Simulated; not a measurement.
`[BH2][GeH2][Br]` + `OB1CO1` → `BOB1CO1` + `[GeH3][Br]`  (cleavage of the B–Ge bond)

Isolated molecules relaxed with PBE0-D4/def2-TZVP; ΔE leaves out vibrations. CCSD(T)/CBS adds triple-zeta CCSD(T) − MP2 to the extrapolated MP2 energy (def2 sets, frozen cores). Functionals use def2-TZVPP. B3LYP here is the variant with VWN-RPA as its local correlation; programs differ in this. HSE06 is defined as in plane-wave codes. For Br, Ge outer-core shells are correlated without core-valence functions, which leaves a few kJ/mol of doubt a bond. Scalar relativity is left out up to krypton. Each species was taken in one conformer, which may not be the lowest.

```
             level  ΔE (kcal/mol)  difference from CCSD(T)/CBS
           PBE0-D4          -28.6                          1.0
          B3LYP-D4          -30.9                         -1.3
        r2SCAN0-D4          -30.1                         -0.5
          HSE06-D4          -28.6                          1.0
            r2SCAN          -29.8                         -0.2
              PBE0          -28.7                          0.9
             BHLYP          -32.3                         -2.7
         CAM-B3LYP          -32.3                         -2.7
      MP2/def2-SVP          -35.2                         -5.6
     CCSD/def2-SVP          -34.5                         -4.9
  CCSD(T)/def2-SVP          -34.7                         -5.1
     HF/def2-TZVPP          -33.6                         -4.0
    MP2/def2-TZVPP          -30.5                         -0.9
SCS-MP2/def2-TZVPP          -31.1                         -1.5
    MP2/def2-QZVPP          -30.5                         -0.9
SCS-MP2/def2-QZVPP          -31.2                         -1.6
       CCSD(T)/CBS          -29.6                            0
```

**Question.** What do rigid-rotor, harmonic-oscillator terms from PBE0-D4/def2-TZVP frequencies (298.15 K, 1 bar) make of the CCSD(T)/CBS value? (Best estimate.)

**Answer.** Computed: ΔZPE = -0.7 kcal/mol, ΔH = -30.4 kcal/mol, ΔS = -5 J/(mol·K), ΔG = -30.1 kcal/mol. Modes under 50 cm⁻¹ make the entropy rough.

Largest T1 diagnostic among the species: 0.015.

Leaving LDA and LC-ωPBE aside and taking each functional with its dispersion term where it has one, the values, not all of them listed here, spread over 4.3 kcal/mol, from CAM-B3LYP-D4 to revPBE-D4. LDA lies −1.6 kcal/mol from PBE without D4. From BLYP to BHLYP (50 % exact exchange), in def2-TZVPP and without D4, ΔE moves by −1.6 kcal/mol. In def2-TZVPP, CCSD(T) changes the Hartree–Fock value by +3.6 kcal/mol (the triples alone add +0.1 kcal/mol) and MP2 changes it by +3.1 kcal/mol.

CCSD(T)/CBS has its own doubt, a few kJ/mol and more with outer-core shells, so smaller differences from it don't rank the levels.

Wall times of runs on species here (5 to 9 atoms): revPBE-D4/def2-TZVPP single point (4 runs), 0.6 to 2.5 s each; PBE0-D4/def2-TZVPP single point (4 runs), 0.85 to 3.7 s each; CAM-B3LYP-D4/def2-TZVPP single point (4 runs), 0.95 to 4.5 s each; r2SCAN0-D4/def2-TZVPP single point (4 runs), 1.7 to 6.5 s each; PBE0-D4/def2-TZVP relaxation (4 runs), 4.6 s to 3.1 min each; PBE0-D4/def2-TZVP vibrational analysis (4 runs), 21 s to 2.1 min each. They ran on 2 to 4 threads of various Arm Neoverse and Intel Xeon processors. The hosts were shared, and the program was a development build.
